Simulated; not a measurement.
The numbers below are computed, except where a source is named.
Kinetic energies: the exact non-interacting value of the Kohn-Sham orbitals and orbital-free approximations, as 100 (|E| - |E exact|)/|E exact|, negative where the magnitude is too small. Species: Mg [Ne] 3s2; La55+ [He]; Pb52+ [Ar] 3d10 4s2; P4+ [Ne] 3s1. Code: a radial shooting solver on a logarithmic mesh with Libxc functionals. Model: non-relativistic Kohn-Sham, LDA (Slater exchange, Perdew-Wang correlation), spin-polarised, spherical densities, point nucleus. Every spin shell is full or empty, so the densities are truly spherical. Functionals are evaluated on that one density, not self-consistently.

functional,Mg,La55+,Pb52+,P4+
exact (hartree),198.540,3208.52,17474.6,335.228
Thomas-Fermi,-7.95,-8.28,-4.93,-7.41
von Weizsacker,-33.93,0.00,-60.13,-37.24
TF + vW,+58.12,+91.72,+34.94,+55.35
TF + vW/9,-0.61,+2.83,-0.50,-0.44
TF + vW/5,+5.27,+11.72,+3.05,+5.14
LC94,+0.03,+2.32,+0.22,+0.22
APBEK,+0.17,+2.16,+0.26,+0.34
revAPBEK,+0.60,+3.05,+0.43,+0.72
Perdew 92,-0.59,+2.85,-0.49,-0.42
Pearson,-2.01,-2.26,-0.77,-1.62
LKT,+33.91,+62.72,+18.56,+32.06
DePristo-Kress,-0.15,+3.03,+0.03,+0.15

Time and hardware: 4 timed runs behind this took 0.1 to 0.21 s of wall time each, on one thread (processor not recorded).
